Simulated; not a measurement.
Values are calculated unless marked as measured or tabulated.
Species: Pd37+. Configuration: [He] 2s1 2p5 3p1 (not the ground configuration).

Level of theory: scalar-relativistic Kohn-Sham, HCTH/407, spin-polarised, spherical densities, finite nucleus; open shells are filled with parallel spins first (spin-orbit coupling, left out, can overturn this in heavy ions); Fermi nuclear charge, rms radius 4.5318 fm (a radial shooting solver on a logarithmic mesh with Libxc functionals).

Energy parts (eV):
total: -98407.620
kinetic: 102913.764
electron-nucleus: -209183.384
Hartree: 9679.604
exchange-correlation: -1817.605

Orbitals (lengths in bohr, moments of r in powers of bohr):
orbital  occ.  eigenvalue (eV)      <r>
1s up       1        -26751.24  0.03181
1s down     1        -26728.92  0.03180
2s up       1        -5858.145   0.1338
2p up       3        -5545.524   0.1158
2p down     2        -5505.867   0.1160
3p up       1        -2318.341   0.3049

The highest occupied level is 3p up at -2318.3 eV. The electron density at the nucleus is 1.27e+05 e/bohr^3 (large components only). Summed over all electrons, <r^2> = 0.2122 bohr^2, which gives a Langevin (diamagnetic) susceptibility term of -0.168 x 10^-6 cm^3/mol. The spin density at the nucleus is 7116 e/bohr^3 (1s -16, 2s 7132).

Empty levels of this run are not shown, since the potential may be unsettled where no density lies.

Time and hardware: the calculation behind this needed 0.21 s on one thread (processor not recorded).
